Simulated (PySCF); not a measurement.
Isomers of C8H12NP, mass 153.071 u with the commonest isotopes. The calculation used PBE0/pcSseg-1 in PySCF (dipole) on a GFN2-xTB geometry, gas phase. One conformer each, none proved a minimum here; rigid rotors.

Problem. Order these by rotational constant A, largest first.
A. `[CH2:1]=[CH:2][CH2:3][n:4]1[cH:5][c:6]([CH3:7])[p:8][c:9]1[CH3:10]` with C1–C2–C3–N4 130°, C2–C3–N4–C5 93°
B. `[CH:1]#[C:2][P@@:3]1(=[NH:4])[CH2:5][C@@H:6]([CH3:7])[C@@H:8]1[CH:9]=[CH2:10]` with C6–C8–C9–C10 120°, C2–P3–C5–C6 125°, P3–C5–C6–C7 -143°, C5–C6–C8–C9 140°, C2–P3–C8–C6 -120°
C. `[CH3:1][CH2:2][P:3]([CH3:4])[c:5]1[cH:6][cH:7][n:8][cH:9][cH:10]1` with C1–C2–P3–C4 -73°, C2–P3–C5–C6 164°
D. `c1pc(ncc1)C(C)(C)C`

Solution. C (2616 MHz), A (2114 MHz), D (2064 MHz), B (1404 MHz).

Problem. Order these by out-of-plane moment Σ m c² = (Ia + Ib − Ic)/2, largest first.
A. `[CH3:1][C@@H:2]1[C@H:3]([CH3:4])[P:5]1[n:6]1[cH:7][cH:8][cH:9][cH:10]1` with C3–P5–N6–C7 120°
B. `CC(C)(C)c1ncccp1`
C. `[CH:1]#[C:2][P@@:3]1(=[NH:4])[CH2:5][C@@H:6]([CH3:7])[C@@H:8]1[CH:9]=[CH2:10]` with C6–C8–C9–C10 120°, C2–P3–C5–C6 125°, P3–C5–C6–C7 -143°, C5–C6–C8–C9 140°, C2–P3–C8–C6 -120°
D. `[CH2:1]=[CH:2][CH2:3][n:4]1[cH:5][c:6]([CH3:7])[p:8][c:9]1[CH3:10]` with C1–C2–C3–N4 130°, C2–C3–N4–C5 93°
E. `[CH3:1][CH2:2][P:3]([CH3:4])[c:5]1[cH:6][cH:7][n:8][cH:9][cH:10]1` with C1–C2–P3–C4 -73°, C2–P3–C5–C6 164°

Solution. C (125.28 u·Å²), B (54.84 u·Å²), A (45.29 u·Å²), D (35.61 u·Å²), E (30.47 u·Å²).

Problem. Order these by rotational constant B, smallest first.
A. `CC(C)(C)c1ncccp1`
B. `[CH:1]#[C:2][P@@:3]1(=[NH:4])[CH2:5][C@@H:6]([CH3:7])[C@@H:8]1[CH:9]=[CH2:10]` with C6–C8–C9–C10 120°, C2–P3–C5–C6 125°, P3–C5–C6–C7 -143°, C5–C6–C8–C9 140°, C2–P3–C8–C6 -120°
C. `[CH2:1]=[CH:2][CH2:3][n:4]1[cH:5][c:6]([CH3:7])[p:8][c:9]1[CH3:10]` with C1–C2–C3–N4 130°, C2–C3–N4–C5 93°
D. `[CH3:1][C@@H:2]1[C@H:3]([CH3:4])[P:5]1[n:6]1[cH:7][cH:8][cH:9][cH:10]1` with C3–P5–N6–C7 120°
E. `[CH3:1][CH2:2][P:3]([CH3:4])[c:5]1[cH:6][cH:7][n:8][cH:9][cH:10]1` with C1–C2–P3–C4 -73°, C2–P3–C5–C6 164°

Solution. E (678.5 MHz), D (721.1 MHz), C (761.6 MHz), B (908.0 MHz), A (931.5 MHz).

```json
{"SMILES": "CC(C)(C)c1ncccp1", "point group": "C1", "Ia (u·Å²)": "244.89", "Ib (u·Å²)": "542.52", "Ic (u·Å²)": "677.73", "κ": "-0.72", "μa (D)": "1.10", "μb (D)": "0.07", "μc (D)": "0.09"}
{"SMILES": "CCP(C)c1ccncc1", "point group": "C1", "Ia (u·Å²)": "193.21", "Ib (u·Å²)": "744.90", "Ic (u·Å²)": "877.16", "κ": "-0.90", "μa (D)": "2.62", "μb (D)": "0.01", "μc (D)": "0.87"}
{"SMILES": "C=CCn1cc(C)pc1C", "point group": "C1", "Ia (u·Å²)": "239.01", "Ib (u·Å²)": "663.59", "Ic (u·Å²)": "831.38", "κ": "-0.80", "μa (D)": "3.13", "μb (D)": "1.65", "μc (D)": "0.85"}
{"SMILES": "C[C@@H]1[C@H](C)P1n1cccc1", "point group": "Cs", "Ia (u·Å²)": "191.83", "Ib (u·Å²)": "700.89", "Ic (u·Å²)": "802.15", "κ": "-0.91", "μa (D)": "2.17", "μb (D)": "0.00", "μc (D)": "0.98"}
{"SMILES": "C#C[P@@]1(=N)C[C@@H](C)[C@@H]1C=C", "point group": "C1", "Ia (u·Å²)": "359.91", "Ib (u·Å²)": "556.60", "Ic (u·Å²)": "665.95", "κ": "-0.54", "μa (D)": "0.56", "μb (D)": "2.27", "μc (D)": "1.95"}
```

Time and hardware: 5 timed runs behind this (PBE0/pcSseg-1 NMR shielding; inputs of 22 atoms) needed 54 s to 2.2 min of wall time each (median 97 s), on one thread of Arm Neoverse N1 or Arm Neoverse V1 (where recorded). Some hosts were shared with other jobs, which can slow a run.
